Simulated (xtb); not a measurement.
C$_{3}$H$_{3}$, charge +1, singlet, at a GFN2-xTB geometry (a state made from the parent by changing its charge). Base run: GFN2-xTB run with xtb.

Here is a job for xtb.
```
$ xtb mol.xyz --gfn 2 --chrg 1 --json

# file mol.xyz
6

C      1.25797872     0.12602999     0.41916556
C      0.09546177     0.00580433     0.03329170
C     -1.16600528    -0.11676867    -0.38853805
H      2.26494815     0.24117708     0.74906539
H     -1.66396864     0.70751037    -0.89936708
H     -1.72559073    -1.03908139    -0.23321361
```

Variants of this job, named by their change:

| change | ΔE vs base (kJ/mol) | HOMO-LUMO gap (eV) | G_solv (kcal/mol) | SCF cycles |
|---|---|---|---|---|
| base | 0.00 | 1.55 | - | 11 |
| alpb = water | -273.8 | 1.51 | -66.40 | 11 |
| acc = 0.0001 | 0.00 | 1.55 | - | 17 |
| gbsa = chcl3 | -230.4 | 1.55 | -55.21 | 11 |
| alpb = methanol | -262.4 | 1.52 | -63.25 | 11 |
| gbsa = methanol | -259.1 | 1.52 | -62.41 | 11 |
| acc = 30 | 0.00 | 1.55 | - | 9 |

ALPB and GBSA are two models with their own fitted parameters for each solvent, which aren't always the measured dielectric constant.
